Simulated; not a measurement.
Ge3C4, relaxed as a singlet with RKS PBE0-D4/def2-SVP, starting from the GFN2-xTB geometry. Force threshold 0.02 eV/Å.

The restricted singlet is unstable towards broken spin symmetry in Hartree–Fock (as tested in another run); at PBE0-D4/def2-SVP this wasn't settled. Another isomer (singlet) lies 0.35 eV lower at PBE0-D4/def2-TZVP; other spin states weren't run for this one.

Start:

Cartesian coordinates in Å:
```
Ge 2.6195 0.4935 1.3789
Ge -1.9989 -0.8000 0.5077
Ge 0.3569 -0.3347 1.6479
C 0.4208 0.3655 -0.8334
C -0.7983 0.0737 -1.2419
C -2.0246 -0.2891 -1.3831
C 1.4245 0.4911 -0.0760
```

```tsv
step	energy (eV)	largest force component (eV/Å)	SCF passes
1	-173647.0435	0.461	22
2	-173647.1079	0.180	24
3	-173647.1240	0.178	25
4 (rejected)	-173647.1230	0.294	25
5	-173647.1271	0.056	26
6 (rejected)	-173647.1269	0.028	27
7	-173647.1273	0.012	28
```

Force components are those of the run's own axes.

End:

Cartesian coordinates in Å:
```
Ge 2.663 0.495 1.418
Ge -2.124 -0.840 0.501
Ge 0.362 -0.301 1.539
C 0.437 0.364 -0.804
C -0.800 0.063 -1.201
C -2.026 -0.299 -1.360
C 1.487 0.518 -0.094
```

By distances, no bond broke or formed. The bond that changes most is Ge2–Ge3, from 2.66 to 2.75 Å (atoms count from 1).

No frequencies were taken in this run, so the end may be a saddle point.

It took 25 s on 4 threads of Arm Neoverse V2 on a shared host.
